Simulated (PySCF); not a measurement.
C6H3FO2S.
SMILES: `C#CC1=C(F)C=CS1(=O)=O`

Linear response at CAM-B3LYP/def2-SVPD (PySCF, frozen core in the response, non-relativistic). Isolated species at its PBE0-D3(BJ)/def2-SVP geometry, gas phase.

Static isotropic polarisability: 96.34 au (14.28 Å³), principal values 63.6, 94.5, 131.0 au.

Q: What is the polarisability at 1064 nm and at the sodium D line?

A: 97.85 au at 1064 nm (+1.6 %), 101.97 au at 589.3 nm (+5.8 %). The rise at 589.3 nm is 3.74 times that at 1064 nm; a pure ω² law gives 3.26. The lowest singlet lies at 322 nm, shorter than both wavelengths.

Q: What is the isotropic C6 coefficient between two such molecules, C6 = (3/π)∫α(iω)² dω?

A: 3464 au (Eh·bohr⁶) by a ten-point quadrature over imaginary frequencies, which is 2070 eV·Å⁶ or 200 J·nm⁶/mol.

Q: Which effective excitation energy ω̄ makes London's formula C6 = (3/4)α²ω̄ exact here?

A: ω̄ = 4·C6/(3α²) = 0.498 Eh = 13.5 eV. A one-pole form α(ω) = α/(1 − ω²/ω̄²) fitted to the 1064 nm value gives 9.4 eV.

Q: What molar refraction at the D line follows from R = (4π/3)·N_A·α′, with α′ the polarisability volume?

A: α′ = 15.11 Å³ gives R = 38.12 cm³/mol, for isolated, non-vibrating species.

Q: What three-body coefficient follows from the one-pole estimate C9 = (3/4)·α·C6?

A: 250000 au. This is an estimate from the two numbers above, not a computed integral.

Q: The lowest 6 singlets have (eV, f): 3.85, 0.120; 4.46, 0.000; 5.46, 0.000; 5.49, 0.000; 5.61, 0.053; 5.76, 0.036. What share of the static polarisability do they carry in the sum over states α = Σ f/ω²?

A: 8.09 au, 8.4 % of α; the largest term, 6.01 au, is that of the state at 3.85 eV. Their oscillator strengths add up to 0.21. Higher states carry the rest.

Q: How anisotropic is the static polarisability, by Δα² = ½[(α1 − α2)² + (α2 − α3)² + (α3 − α1)²]?

A: Δα = 58.5 au, or 0.61 of the isotropic value.

On Arm Neoverse N1, one thread, shared host with 64 logical CPUs at a one-minute load of 59, this took 2.2 min and 1.2 GiB of memory at its peak. This is the whole response run at CAM-B3LYP/def2-SVPD, SCF included.
